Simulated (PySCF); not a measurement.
A series of related molecules.

All values: PBE0/pcSseg-1 (PySCF) at GFN2-xTB geometries, gas phase, one conformer each.

Question: Rank by LUMO energy, highest first.
A. `O=CO[C@@H]1COC[Si@H](Cl)O1`
B. `Cl[Si@@H]1COC[C@H](C2CC2)O1`
C. `C=C[C@@H]1COC[Si@@H](Cl)O1`
D. `CO[C@@H]1COC[Si@@H](Cl)O1`

Answer: B (0.54 eV), D (0.32 eV), C (0.08 eV), A (-0.12 eV).

Question: Rank by the lowest Hirshfeld charge on any atom, lowest value first.
A. `[SiH3]C[C@@H]1COC[Si@H](Cl)O1`
B. `Cl[Si@@H]1COC[C@H](C2CC2)O1`
C. `C1OC[Si@H](Cl)O[C@@H]1OC=O`

Answer: C (-0.241 e), B (-0.230 e), A (-0.206 e).

Question: Rank by dipole moment, highest first.
A. `[Cl:1][Si@@H:2]1[CH2:3][O:4][CH2:5][CH2:6][O:7]1` with Cl1–Si2–C3–O4 -98°, Si2–C3–O4–C5 -53°, C3–O4–C5–C6 77°, O4–C5–C6–O7 -61°
B. `[O:1]=[CH:2][O:3][C@@H:4]1[CH2:5][O:6][CH2:7][Si@H:8]([Cl:9])[O:10]1` with O1–C2–O3–C4 4°, C2–O3–C4–C5 -156°, O3–C4–C5–O6 179°, C4–C5–O6–C7 73°, C5–O6–C7–Si8 -58°, O6–C7–Si8–Cl9 148°
C. `[Cl:1][CH:2]([Cl:3])[C@@H:4]1[CH2:5][O:6][CH2:7][Si@H:8]([Cl:9])[O:10]1` with Cl1–C2–C4–C5 -67°, C2–C4–C5–O6 179°, C4–C5–O6–C7 75°, C5–O6–C7–Si8 -59°, O6–C7–Si8–Cl9 148°
D. `[CH3:1][O:2][C@@H:3]1[CH2:4][O:5][CH2:6][Si@@H:7]([Cl:8])[O:9]1` with C1–O2–C3–C4 -173°, O2–C3–C4–O5 -164°, C3–C4–O5–C6 79°, C4–O5–C6–Si7 -51°, O5–C6–Si7–Cl8 -112°

Answer: B (2.35 D), A (2.17 D), C (1.56 D), D (1.37 D).

All values together:

```csv
SMILES,change,formula,μ (D),HOMO (eV),LUMO (eV),lowest IAO charge (e),highest IAO charge (e),lowest Hirshfeld charge (e),highest Hirshfeld charge (e)
Cl[Si@@H]1COCCO1,parent,C3H7ClO2Si,2.17,-7.15,0.53,-0.646 (O),+1.122 (Si),-0.232 (O),+0.403 (Si)
CC(C)[C@@H]1COC[Si@H](Cl)O1,H on C replaced by iPr,C6H13ClO2Si,1.50,-6.99,0.54,-0.658 (O),+1.138 (Si),-0.216 (O),+0.402 (Si)
CO[C@@H]1COC[Si@@H](Cl)O1,H on C replaced by OCH3,C4H9ClO3Si,1.37,-7.27,0.32,-0.653 (O),+1.124 (Si),-0.228 (O),+0.402 (Si)
Cl[Si@@H]1COC[C@H](C2CC2)O1,H on C replaced by cPr,C6H11ClO2Si,1.57,-6.97,0.54,-0.656 (O),+1.137 (Si),-0.230 (O),+0.400 (Si)
CC[C@@H]1COC[Si@H](Cl)O1,H on C replaced by C2H5,C5H11ClO2Si,1.46,-7.00,0.53,-0.659 (O),+1.138 (Si),-0.220 (O),+0.402 (Si)
CCO[C@@H]1COC[Si@@H](Cl)O1,H on C replaced by OC2H5,C5H11ClO3Si,1.49,-7.24,0.35,-0.653 (O),+1.124 (Si),-0.229 (O),+0.401 (Si)
ClC(Cl)[C@@H]1COC[Si@H](Cl)O1,H on C replaced by CHCl2,C4H7Cl3O2Si,1.56,-7.33,0.00,-0.650 (O),+1.134 (Si),-0.226 (O),+0.405 (Si)
O=CO[C@@H]1COC[Si@H](Cl)O1,H on C replaced by OCHO,C4H7ClO4Si,2.35,-7.44,-0.12,-0.639 (O),+1.134 (Si),-0.241 (O),+0.410 (Si)
C=C[C@@H]1COC[Si@@H](Cl)O1,H on C replaced by vinyl,C5H9ClO2Si,1.55,-7.08,0.08,-0.648 (O),+1.130 (Si),-0.222 (O),+0.399 (Si)
[SiH3]C[C@@H]1COC[Si@H](Cl)O1,H on C replaced by CH2SiH3,C4H11ClO2Si2,1.65,-7.13,0.40,-0.655 (O),+1.136 (Si),-0.206 (O),+0.406 (Si)
```

Conformers: `[Cl:1][Si@@H:2]1[CH2:3][O:4][CH2:5][CH2:6][O:7]1` with Cl1–Si2–C3–O4 -98°, Si2–C3–O4–C5 -53°, C3–O4–C5–C6 77°, O4–C5–C6–O7 -61°; `[CH3:1][CH:2]([CH3:3])[C@@H:4]1[CH2:5][O:6][CH2:7][Si@H:8]([Cl:9])[O:10]1` with C1–C2–C4–C5 179°, C2–C4–C5–O6 180°, C4–C5–O6–C7 75°, C5–O6–C7–Si8 -59°, O6–C7–Si8–Cl9 149°; `[CH3:1][O:2][C@@H:3]1[CH2:4][O:5][CH2:6][Si@@H:7]([Cl:8])[O:9]1` with C1–O2–C3–C4 -173°, O2–C3–C4–O5 -164°, C3–C4–O5–C6 79°, C4–O5–C6–Si7 -51°, O5–C6–Si7–Cl8 -112°; `[Cl:1][Si@@H:2]1[CH2:3][O:4][CH2:5][C@H:6]([CH:7]2[CH2:8][CH2:9]2)[O:10]1` with C5–C6–C7–C8 86°, Cl1–Si2–C3–O4 -149°, Si2–C3–O4–C5 58°, C3–O4–C5–C6 -75°, O4–C5–C6–C7 -178°; `[CH3:1][CH2:2][C@@H:3]1[CH2:4][O:5][CH2:6][Si@H:7]([Cl:8])[O:9]1` with C1–C2–C3–C4 -176°, C2–C3–C4–O5 178°, C3–C4–O5–C6 75°, C4–O5–C6–Si7 -58°, O5–C6–Si7–Cl8 148°; `[CH3:1][CH2:2][O:3][C@@H:4]1[CH2:5][O:6][CH2:7][Si@@H:8]([Cl:9])[O:10]1` with C1–C2–O3–C4 81°, C2–O3–C4–C5 -171°, O3–C4–C5–O6 -162°, C4–C5–O6–C7 79°, C5–O6–C7–Si8 -51°, O6–C7–Si8–Cl9 -113°; `[Cl:1][CH:2]([Cl:3])[C@@H:4]1[CH2:5][O:6][CH2:7][Si@H:8]([Cl:9])[O:10]1` with Cl1–C2–C4–C5 -67°, C2–C4–C5–O6 179°, C4–C5–O6–C7 75°, C5–O6–C7–Si8 -59°, O6–C7–Si8–Cl9 148°; `[O:1]=[CH:2][O:3][C@@H:4]1[CH2:5][O:6][CH2:7][Si@H:8]([Cl:9])[O:10]1` with O1–C2–O3–C4 4°, C2–O3–C4–C5 -156°, O3–C4–C5–O6 179°, C4–C5–O6–C7 73°, C5–O6–C7–Si8 -58°, O6–C7–Si8–Cl9 148°; `[CH2:1]=[CH:2][C@@H:3]1[CH2:4][O:5][CH2:6][Si@@H:7]([Cl:8])[O:9]1` with C1–C2–C3–C4 135°, C2–C3–C4–O5 -64°, C3–C4–O5–C6 -75°, C4–O5–C6–Si7 57°, O5–C6–Si7–Cl8 -147°; `[SiH3:1][CH2:2][C@@H:3]1[CH2:4][O:5][CH2:6][Si@H:7]([Cl:8])[O:9]1` with Si1–C2–C3–C4 156°, C2–C3–C4–O5 179°, C3–C4–O5–C6 75°, C4–O5–C6–Si7 -58°, O5–C6–Si7–Cl8 149°.

Give the shifts from the parent, `Cl[Si@@H]1COCCO1`.

| SMILES | change in μ (D) | change in HOMO (eV) | change in LUMO (eV) |
| --- | --- | --- | --- |
| CC(C)[C@@H]1COC[Si@H](Cl)O1 | -0.67 | +0.16 | +0.01 |
| CO[C@@H]1COC[Si@@H](Cl)O1 | -0.80 | -0.12 | -0.21 |
| Cl[Si@@H]1COC[C@H](C2CC2)O1 | -0.60 | +0.18 | +0.01 |
| CC[C@@H]1COC[Si@H](Cl)O1 | -0.71 | +0.15 | 0.00 |
| CCO[C@@H]1COC[Si@@H](Cl)O1 | -0.68 | -0.09 | -0.18 |
| ClC(Cl)[C@@H]1COC[Si@H](Cl)O1 | -0.61 | -0.18 | -0.53 |
| O=CO[C@@H]1COC[Si@H](Cl)O1 | +0.18 | -0.29 | -0.65 |
| C=C[C@@H]1COC[Si@@H](Cl)O1 | -0.62 | +0.07 | -0.45 |
| [SiH3]C[C@@H]1COC[Si@H](Cl)O1 | -0.52 | +0.02 | -0.13 |

Time and hardware: 10 timed runs behind this (PBE0/pcSseg-1 NMR shielding; inputs of 14 to 23 atoms) took 17 to 62 s of wall time each (median 48 s), on one thread of Intel Xeon 6975P-C. The hosts were shared with other jobs, which can slow a run.
